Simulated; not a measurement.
`C[Si](O)(Cl)Cl` + CH₃OH → `CO[Si](O)(Cl)Cl` + CH₄  (ligand exchange at the Si–C bond)

Isolated molecules relaxed with PBE0-D4/def2-TZVP; ΔE leaves out vibrations. CCSD(T)/CBS is the MP2 limit (def2-TZVPP, def2-QZVPP) plus CCSD(T) − MP2 in def2-TZVPP, frozen cores. This one scheme is used for every species. DFT in def2-TZVPP. One conformer a species, not always the lowest.

| level | ΔE (kJ/mol) | difference from CCSD(T)/CBS |
| --- | --- | --- |
| r2SCAN-D4 | -105.9 | -1.1 |
| ωB97M-V | -104.0 | 0.8 |
| B2PLYP | -107.1 | -2.3 |
| PBE | -91.7 | 13.1 |
| r2SCAN | -105.1 | -0.3 |
| HF/def2-TZVPP | -115.5 | -10.7 |
| MP2/def2-TZVPP | -107.4 | -2.6 |
| CCSD(T)/def2-TZVPP | -106.0 | -1.2 |
| HF/def2-QZVPP | -116.5 | -11.7 |
| HF/CBS(def2) | -116.6 | -11.8 |
| CCSD(T)/CBS | -104.8 | 0 |

Largest T1 diagnostic among the species: 0.010.

The D4 term adds −3.9 kJ/mol with B3LYP and −2.3 kJ/mol with PBE0; it sums over pairs of atoms, weighted by their polarisabilities, and B3LYP, whose exchange is more repulsive, gets the larger term. In def2-TZVPP, CCSD(T) changes the Hartree–Fock value by +9.5 kJ/mol (the triples alone add +0.6 kJ/mol) and MP2 changes it by +8.1 kJ/mol. From PBE to PBE0 (25 % exact exchange), in def2-TZVPP and without D4, ΔE moves by −3.2 kJ/mol.

CCSD(T)/CBS has its own doubt, a few kJ/mol and more with outer-core shells, so smaller differences from it don't rank the levels.

B3LYP here is the variant with VWN-RPA as its local correlation; programs differ in this.

Wall times of runs on species here (5 to 10 atoms): PBE0-D4/def2-TZVPP single point (4 runs), 0.25 to 3.4 s each on 2 to 4 threads, plus one NVIDIA H100 GPU for one of the runs; CCSD(T)/def2-QZVPP single point (2 runs), 4.8 to 87 s each on 2 threads. They ran on AMD EPYC 7R13 or Arm Neoverse V1 (where recorded). Some hosts and some GPUs were shared with other jobs. The program was a development build.
